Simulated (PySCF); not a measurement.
Ga(H)(Cl)2(SH2) (Cl2GaH3S), SMILES S.[Cl][GaH][Cl] (of its parts, which are bonded in the computed structure), neutral, multiplicity 1. Atoms are numbered in the order given.

```xyz
7

Ga     0.5977    -0.3271     0.0000
H      2.1432    -0.2914     0.0000
Cl    -0.4997    -0.8371     1.8098
Cl    -0.4997    -0.8371    -1.8098
S     -0.1051     2.1900     0.0000
H     -1.0003     1.9270     0.9820
H     -1.0003     1.9270    -0.9820
```

The structure is a stationary point at r2SCAN-D4/def2-SVP. The structure was generated by enumeration; whether it is a known compound was not checked.

Method: B3LYP/def2-TZVP (PySCF).

Atomic charges (e):

```tsv
atom	meta-Löwdin	Mulliken	Löwdin
Ga1	0.47	0.50	-0.57
H2	-0.07	-0.07	-0.09
Cl3	-0.34	-0.32	0.11
Cl4	-0.34	-0.32	0.11
S5	0.01	-0.18	0.30
H6	0.14	0.20	0.07
H7	0.14	0.20	0.07
```
